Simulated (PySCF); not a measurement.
PySCF input for C2H7FSi2, SMILES F/C=C\[SiH2][SiH3], r2SCAN/def2-TZVP. Geometry optimised at B3LYP-D3(BJ)/def2-SVP. The structure was generated by enumeration; whether it is a known compound was not checked. The values are those of a single conformer.

```python
import numpy as np
from pyscf import gto, scf, dft, lo
from pyscf.data import radii
from pyscf.prop.polarizability import rks as pol

mol = gto.M(
    atom='''
    F    -1.82814384    1.17550140   -0.19521044
    C    -1.81063986    0.43920304    0.92775367
    C    -0.98630912   -0.59706810    1.07196929
    Si    0.24204876   -1.12829861   -0.24888478
    Si    1.87825946    0.53830900   -0.52535852
    H    -2.53780513    0.80490196    1.66048330
    H    -1.04206980   -1.12672734    2.02795351
    H     0.87966379   -2.40344354    0.19290550
    H    -0.44949898   -1.37339258   -1.54871692
    H     2.59403099    0.76293903    0.76651280
    H     2.87976640    0.14775679   -1.56285957
    H     1.22658630    1.81549782   -0.93831612
    ''',
    basis='def2-TZVP',
    charge=0,
    spin=0,
    max_memory=1600,
    verbose=4,
)
mf = dft.RKS(mol, xc='r2scan').density_fit(auxbasis='def2-universal-jkfit')
mf.grids.level = 4
mf.conv_tol = 1e-10
mf.max_cycle = 100
mf.kernel()
mf.analyze()

# [left out here: the lines that compute and print the populations, bond orders and multipoles]
```

Program output:

```
PySCF version 2.14.0

[INPUT] verbose = 4
[INPUT] num. atoms = 12
[INPUT] num. electrons = 56
[INPUT] charge = 0
[INPUT] spin (= nelec alpha-beta = 2S) = 0
[INPUT] symmetry False subgroup None
[INPUT] Mole.unit = angstrom
[INPUT] Symbol           X                Y                Z      unit          X                Y                Z       unit  Magmom
[INPUT]  1 F     -1.828143840000   1.175501400000  -0.195210440000 AA   -3.454691173911   2.221375705043  -0.368894268256 Bohr   0.0
[INPUT]  2 C     -1.810639860000   0.439203040000   0.927753670000 AA   -3.421613445621   0.829973458676   1.753200347360 Bohr   0.0
[INPUT]  3 C     -0.986309120000  -0.597068100000   1.071969290000 AA   -1.863854110961  -1.128295186714   2.025728372044 Bohr   0.0
[INPUT]  4 Si     0.242048760000  -1.128298610000  -0.248884780000 AA    0.457405865191  -2.132175359627  -0.470324070773 Bohr   0.0
[INPUT]  5 Si     1.878259460000   0.538309000000  -0.525358520000 AA    3.549395970273   1.017256580388  -0.992783720007 Bohr   0.0
[INPUT]  6 H     -2.537805130000   0.804901960000   1.660483300000 AA   -4.795756653216   1.521044261526   3.137858671414 Bohr   0.0
[INPUT]  7 H     -1.042069800000  -1.126727340000   2.027953510000 AA   -1.969226524680  -2.129206089660   3.832276727250 Bohr   0.0
[INPUT]  8 H      0.879663790000  -2.403443540000   0.192905500000 AA    1.662323644797  -4.541850046455   0.364538562922 Bohr   0.0
[INPUT]  9 H     -0.449498980000  -1.373392580000  -1.548716920000 AA   -0.849429965471  -2.595335837710  -2.926650823280 Bohr   0.0
[INPUT] 10 H      2.594030990000   0.762939030000   0.766512800000 AA    4.902008129734   1.441745816441   1.448499262974 Bohr   0.0
[INPUT] 11 H      2.879766400000   0.147756790000  -1.562859570000 AA    5.441969798725   0.279219866145  -2.953376558456 Bohr   0.0
[INPUT] 12 H      1.226586300000   1.815497820000  -0.938316120000 AA    2.317912175144   3.430793659545  -1.773160485065 Bohr   0.0

nuclear repulsion = 269.071600346182
[...]
MO #174 energy= 3.61559675756209   occ= 0
MO #175 energy= 3.62808899042777   occ= 0
MO #176 energy= 3.79202771103374   occ= 0
MO #177 energy= 3.86668590401739   occ= 0
MO #178 energy= 3.92820675612522   occ= 0
MO #179 energy= 4.00983165200179   occ= 0
MO #180 energy= 4.14638735255434   occ= 0
MO #181 energy= 4.41390693769562   occ= 0
MO #182 energy= 4.42262975111799   occ= 0
MO #183 energy= 4.60356335987811   occ= 0
MO #184 energy= 4.72677139146871   occ= 0
MO #185 energy= 4.79243489624682   occ= 0
MO #186 energy= 5.25240858324656   occ= 0
MO #187 energy= 6.18245115522999   occ= 0
MO #188 energy= 6.2022655024944    occ= 0
MO #189 energy= 6.22840229732424   occ= 0
MO #190 energy= 6.26969598392457   occ= 0
MO #191 energy= 6.40211441252511   occ= 0
MO #192 energy= 6.54605093316846   occ= 0
MO #193 energy= 6.9499481163991    occ= 0
MO #194 energy= 6.95570119700075   occ= 0
MO #195 energy= 7.05895139578278   occ= 0
MO #196 energy= 7.09534212219656   occ= 0
MO #197 energy= 7.31788434174071   occ= 0
MO #198 energy= 7.45071642511334   occ= 0
MO #199 energy= 7.53930964890986   occ= 0
MO #200 energy= 8.38358546009782   occ= 0
MO #201 energy= 8.47215548385961   occ= 0
MO #202 energy= 8.83505369672491   occ= 0
MO #203 energy= 8.95185239041595   occ= 0
MO #204 energy= 9.08503147623261   occ= 0
MO #205 energy= 10.6000961236807   occ= 0
MO #206 energy= 11.0720208354658   occ= 0
MO #207 energy= 22.0921197578853   occ= 0
MO #208 energy= 22.6815523618317   occ= 0
MO #209 energy= 57.1800594737915   occ= 0
 ** Mulliken pop on meta-lowdin orthogonal AOs  **
 ** Mulliken pop  **
pop of  0 F 1s            1.99996
pop of  0 F 2s            1.83403
pop of  0 F 3s            0.00413
pop of  0 F 4s            0.00058
pop of  0 F 5s            0.00002
pop of  0 F 2px           1.92869
pop of  0 F 2py           1.81338
pop of  0 F 2pz           1.65847
pop of  0 F 3px           0.00270
pop of  0 F 3py           0.00215
pop of  0 F 3pz           0.00228
pop of  0 F 4px           0.00026
pop of  0 F 4py           0.00023
pop of  0 F 4pz           0.00029
pop of  0 F 3dxy          0.00042
pop of  0 F 3dyz          0.00292
pop of  0 F 3dz^2         0.00205
pop of  0 F 3dxz          0.00088
pop of  0 F 3dx2-y2       0.00059
pop of  0 F 4dxy          0.00004
pop of  0 F 4dyz          0.00034
pop of  0 F 4dz^2         0.00022
pop of  0 F 4dxz          0.00008
pop of  0 F 4dx2-y2       0.00006
pop of  0 F 4f-3          0.00001
pop of  0 F 4f-2          0.00003
pop of  0 F 4f-1          0.00015
pop of  0 F 4f+0          0.00005
pop of  0 F 4f+1          0.00002
pop of  0 F 4f+2          0.00007
pop of  0 F 4f+3          0.00001
pop of  1 C 1s            1.99991
pop of  1 C 2s            0.97702
pop of  1 C 3s            0.00618
pop of  1 C 4s            0.00078
pop of  1 C 5s            0.00017
pop of  1 C 2px           1.05142
pop of  1 C 2py           0.94157
pop of  1 C 2pz           0.79573
pop of  1 C 3px           0.00372
pop of  1 C 3py           0.00693
pop of  1 C 3pz           0.00813
pop of  1 C 4px           0.00067
pop of  1 C 4py           0.00053
pop of  1 C 4pz           0.00046
pop of  1 C 3dxy          0.00289
pop of  1 C 3dyz          0.00133
pop of  1 C 3dz^2         0.00302
pop of  1 C 3dxz          0.00299
pop of  1 C 3dx2-y2       0.00155
pop of  1 C 4dxy          0.00007
pop of  1 C 4dyz          0.00048
pop of  1 C 4dz^2         0.00008
pop of  1 C 4dxz          0.00023
pop of  1 C 4dx2-y2       0.00013
pop of  1 C 4f-3          0.00037
pop of  1 C 4f-2          0.00056
pop of  1 C 4f-1          0.00058
pop of  1 C 4f+0          0.00026
pop of  1 C 4f+1          0.00034
pop of  1 C 4f+2          0.00040
pop of  1 C 4f+3          0.00053
pop of  2 C 1s            1.99991
pop of  2 C 2s            1.06913
pop of  2 C 3s            0.00281
pop of  2 C 4s            0.00152
pop of  2 C 5s            0.00016
pop of  2 C 2px           1.09773
pop of  2 C 2py           1.07853
pop of  2 C 2pz           1.14619
pop of  2 C 3px           0.00459
pop of  2 C 3py           0.00454
pop of  2 C 3pz           0.00308
pop of  2 C 4px           0.00065
pop of  2 C 4py           0.00102
pop of  2 C 4pz           0.00075
pop of  2 C 3dxy          0.00187
pop of  2 C 3dyz          0.00069
pop of  2 C 3dz^2         0.00078
pop of  2 C 3dxz          0.00123
pop of  2 C 3dx2-y2       0.00053
pop of  2 C 4dxy          0.00019
pop of  2 C 4dyz          0.00043
pop of  2 C 4dz^2         0.00029
pop of  2 C 4dxz          0.00027
pop of  2 C 4dx2-y2       0.00037
pop of  2 C 4f-3          0.00037
pop of  2 C 4f-2          0.00048
pop of  2 C 4f-1          0.00067
pop of  2 C 4f+0          0.00018
pop of  2 C 4f+1          0.00040
pop of  2 C 4f+2          0.00030
pop of  2 C 4f+3          0.00057
pop of  3 Si 1s           1.99998
pop of  3 Si 2s           1.99976
pop of  3 Si 3s           1.08180
pop of  3 Si 4s           0.00252
pop of  3 Si 5s           0.00017
pop of  3 Si 2px          1.99989
pop of  3 Si 2py          1.99989
pop of  3 Si 2pz          1.99989
pop of  3 Si 3px          0.81747
pop of  3 Si 3py          0.86540
pop of  3 Si 3pz          0.79374
pop of  3 Si 4px          0.00728
pop of  3 Si 4py          0.00756
pop of  3 Si 4pz          0.00742
pop of  3 Si 5px          0.00044
pop of  3 Si 5py          0.00021
pop of  3 Si 5pz          0.00051
pop of  3 Si 6px          0.00004
pop of  3 Si 6py          0.00003
pop of  3 Si 6pz          0.00005
pop of  3 Si 3dxy         0.00836
pop of  3 Si 3dyz         0.00403
pop of  3 Si 3dz^2        0.00643
pop of  3 Si 3dxz         0.00538
pop of  3 Si 3dx2-y2      0.00278
pop of  3 Si 4dxy         0.00164
pop of  3 Si 4dyz         0.00082
pop of  3 Si 4dz^2        0.00163
pop of  3 Si 4dxz         0.00190
pop of  3 Si 4dx2-y2      0.00126
pop of  3 Si 4f-3         0.00029
pop of  3 Si 4f-2         0.00058
pop of  3 Si 4f-1         0.00007
pop of  3 Si 4f+0         0.00016
pop of  3 Si 4f+1         0.00098
pop of  3 Si 4f+2         0.00011
pop of  3 Si 4f+3         0.00055
pop of  4 Si 1s           1.99998
pop of  4 Si 2s           1.99976
pop of  4 Si 3s           1.12214
pop of  4 Si 4s           0.00238
pop of  4 Si 5s           0.00015
pop of  4 Si 2px          1.99989
pop of  4 Si 2py          1.99989
pop of  4 Si 2pz          1.99989
pop of  4 Si 3px          0.87488
pop of  4 Si 3py          0.88599
pop of  4 Si 3pz          0.85420
pop of  4 Si 4px          0.00774
pop of  4 Si 4py          0.00801
pop of  4 Si 4pz          0.00799
pop of  4 Si 5px          0.00017
pop of  4 Si 5py          0.00022
pop of  4 Si 5pz          0.00024
pop of  4 Si 6px          0.00002
pop of  4 Si 6py          0.00002
pop of  4 Si 6pz          0.00003
pop of  4 Si 3dxy         0.00846
pop of  4 Si 3dyz         0.00222
pop of  4 Si 3dz^2        0.00612
pop of  4 Si 3dxz         0.00593
pop of  4 Si 3dx2-y2      0.00105
pop of  4 Si 4dxy         0.00094
pop of  4 Si 4dyz         0.00070
pop of  4 Si 4dz^2        0.00073
pop of  4 Si 4dxz         0.00224
pop of  4 Si 4dx2-y2      0.00135
pop of  4 Si 4f-3         0.00028
pop of  4 Si 4f-2         0.00050
pop of  4 Si 4f-1         0.00009
pop of  4 Si 4f+0         0.00014
pop of  4 Si 4f+1         0.00106
pop of  4 Si 4f+2         0.00013
pop of  4 Si 4f+3         0.00072
pop of  5 H 1s            0.86194
pop of  5 H 2s            0.00697
pop of  5 H 3s            0.00310
pop of  5 H 2px           0.00059
pop of  5 H 2py           0.00039
pop of  5 H 2pz           0.00061
pop of  6 H 1s            0.84267
pop of  6 H 2s            0.00492
pop of  6 H 3s            0.00246
pop of  6 H 2px           0.00022
pop of  6 H 2py           0.00034
pop of  6 H 2pz           0.00056
pop of  7 H 1s            1.07536
pop of  7 H 2s            0.00319
pop of  7 H 3s            0.00039
pop of  7 H 2px           0.00062
pop of  7 H 2py           0.00239
pop of  7 H 2pz           0.00031
pop of  8 H 1s            1.07029
pop of  8 H 2s            0.00357
pop of  8 H 3s            0.00057
pop of  8 H 2px           0.00086
pop of  8 H 2py           0.00010
pop of  8 H 2pz           0.00246
pop of  9 H 1s            1.06638
pop of  9 H 2s            0.00318
pop of  9 H 3s            0.00042
pop of  9 H 2px           0.00077
pop of  9 H 2py           0.00009
pop of  9 H 2pz           0.00245
pop of  10 H 1s           1.06564
pop of  10 H 2s           0.00320
pop of  10 H 3s           0.00044
pop of  10 H 2px          0.00150
pop of  10 H 2py          0.00023
pop of  10 H 2pz          0.00160
pop of  11 H 1s           1.06047
pop of  11 H 2s           0.00336
pop of  11 H 3s           0.00042
pop of  11 H 2px          0.00068
pop of  11 H 2py          0.00244
pop of  11 H 2pz          0.00026
 [note: PySCF takes these on meta-Lowdin orbitals]
 ** Mulliken atomic charges  **
charge of    0F =     -0.25512
charge of    1C =      0.19098
charge of    2C =     -0.42024
charge of    3Si =      0.37898
charge of    4Si =      0.20376
charge of    5H =      0.12642
charge of    6H =      0.14884
charge of    7H =     -0.08225
charge of    8H =     -0.07786
charge of    9H =     -0.07329
charge of   10H =     -0.07261
charge of   11H =     -0.06762
Dipole moment(X, Y, Z, Debye): -0.61773, -0.36496,  1.37141
Mulliken charges [-0.1932  0.121  -0.3406  0.2122  0.0863  0.1231  0.1348 -0.0337 -0.0225
 -0.0319 -0.0333 -0.0222] spin [0. 0. 0. 0. 0. 0. 0. 0. 0. 0. 0. 0.]
lowdin charges [ 0.175  -0.2897 -0.3273  0.1836  0.1315  0.1259  0.1532 -0.0257 -0.0221
 -0.0358 -0.0365 -0.0321] spin [0. 0. 0. 0. 0. 0. 0. 0. 0. 0. 0. 0.]
meta_lowdin charges [-0.2551  0.191  -0.4202  0.379   0.2038  0.1264  0.1488 -0.0822 -0.0779
 -0.0733 -0.0726 -0.0676] spin [0. 0. 0. 0. 0. 0. 0. 0. 0. 0. 0. 0.]
IAO charges [-0.2638  0.172  -0.5036  0.4816  0.2901  0.1566  0.1791 -0.1094 -0.1046
 -0.1017 -0.1007 -0.0957] spin [0. 0. 0. 0. 0. 0. 0. 0. 0. 0. 0. 0.]
bond order F1-C2: Mayer 1.019, Wiberg (Lowdin) 1.747
bond order F1-C3: Mayer 0.011, Wiberg (Lowdin) 0.187
bond order C2-C3: Mayer 1.850, Wiberg (Lowdin) 2.133
bond order C2-Si4: Mayer 0.048, Wiberg (Lowdin) 0.261
bond order C3-Si4: Mayer 0.950, Wiberg (Lowdin) 1.133
bond order Si4-Si5: Mayer 0.951, Wiberg (Lowdin) 1.138
bond order C2-H6: Mayer 0.976, Wiberg (Lowdin) 0.874
bond order C3-H6: Mayer -0.025, Wiberg (Lowdin) 0.109
bond order C2-H7: Mayer 0.017, Wiberg (Lowdin) 0.136
bond order C3-H7: Mayer 0.922, Wiberg (Lowdin) 0.824
bond order Si4-H8: Mayer 0.939, Wiberg (Lowdin) 0.916
bond order Si4-H9: Mayer 0.929, Wiberg (Lowdin) 0.914
bond order Si5-H10: Mayer 0.936, Wiberg (Lowdin) 0.959
bond order Si5-H11: Mayer 0.940, Wiberg (Lowdin) 0.960
bond order Si5-H12: Mayer 0.938, Wiberg (Lowdin) 0.959
dipole / D [-0.6177 -0.365   1.3714] traceless quadrupole (Buckingham) / D A [[ 0.0348 -0.8751 -4.851 ]
 [-0.8751 -2.5296  0.2329]
 [-4.851   0.2329  2.4949]]
ESP charges [-0.1133  0.0593 -0.4099  0.307   0.0344  0.1404  0.1893 -0.0736 -0.0601
 -0.0255 -0.0342 -0.0139]
Isotropic polarizability 82.7161599553
Polarizability anisotropy 15.763262878
```

The run converged. The polarizability is in bohr³. The anisotropy that PySCF prints is formed from the diagonal elements of the tensor only, so it depends on how the molecule is oriented. Here the off-diagonal elements are not small (xz = −9.67 bohr³), and the true, rotation-invariant anisotropy is considerably larger than the printed 15.76.
